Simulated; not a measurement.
The barium ion Ba4+, 52 electrons, occupied as [Kr] 4d10 5s2 5p4.

Method: scalar-relativistic Kohn-Sham, BLYP, spin-polarised, spherical densities, finite nucleus; open shells are filled with parallel spins first (spin-orbit coupling, left out, can overturn this in heavy ions); Fermi nuclear charge, rms radius 4.8378 fm; computed with a radial shooting solver on a logarithmic mesh with Libxc functionals.

Energy parts (eV):
part                      energy
total                 -221291.90
kinetic                233606.65
electron-nucleus      -533373.46
Hartree                 83835.64
exchange-correlation    -5360.73

Orbitals (lengths in bohr, moments of r in powers of bohr; <r^-3> diverges for s and p1/2; r(90%) holds 90 % of the orbital's charge):
\begin{tabular}{lrrrr}
orbital & occ. & eigenvalue (eV) & <r^-3> & r(90%) \\ \hline
1s up & 1 & -37302.35 & - & 0.0461 \\
1s down & 1 & -37302.22 & - & 0.0461 \\
2s up & 1 & -5930.013 & - & 0.170 \\
2s down & 1 & -5929.948 & - & 0.170 \\
2p up & 3 & -5322.412 & 7028 & 0.157 \\
2p down & 3 & -5322.304 & 7028 & 0.157 \\
3s up & 1 & -1283.030 & - & 0.429 \\
3s down & 1 & -1282.921 & - & 0.429 \\
3p up & 3 & -1088.223 & 1382 & 0.435 \\
3p down & 3 & -1088.099 & 1382 & 0.435 \\
3d up & 5 & -805.0773 & 190.0 & 0.417 \\
3d down & 5 & -804.9574 & 190.0 & 0.417 \\
4s up & 1 & -283.3353 & - & 0.968 \\
4s down & 1 & -283.0865 & - & 0.968 \\
4p up & 3 & -220.4281 & 290.0 & 1.04 \\
4p down & 3 & -220.1724 & 290.0 & 1.04 \\
4d up & 5 & -129.0573 & 32.11 & 1.20 \\
4d down & 5 & -128.7186 & 32.21 & 1.20 \\
5s up & 1 & -70.8510 & - & 2.24 \\
5s down & 1 & -69.1388 & - & 2.24 \\
5p up & 3 & -54.5671 & 47.02 & 2.55 \\
5p down & 1 & -52.8154 & 46.99 & 2.57 \\
4f up & 0 & -35.7837 & 3.085 & 2.06 \\
4f down & 0 & -34.8913 & 3.189 & 2.02 \\
5d up & 0 & -33.1103 & 3.965 & 3.35 \\
5d down & 0 & -31.7419 & 3.703 & 3.45 \\
6s up & 0 & -28.0967 & - & 4.55 \\
6s down & 0 & -27.6607 & - & 4.60 \\
6p up & 0 & -23.0219 & 12.69 & 5.16 \\
\end{tabular}

The highest occupied level is 5p down at -52.815 eV. For comparison, the ionisation energy in NIST's Atomic Spectra Database is 58 eV (theoretical). In exact Kohn-Sham theory the highest level is minus the ionisation energy, but local and semilocal functionals leave it too shallow, through self-interaction and a potential that decays too fast; potentials with the right tail come closer.

The calculation behind this needed 0.33 s on one thread (processor not recorded).
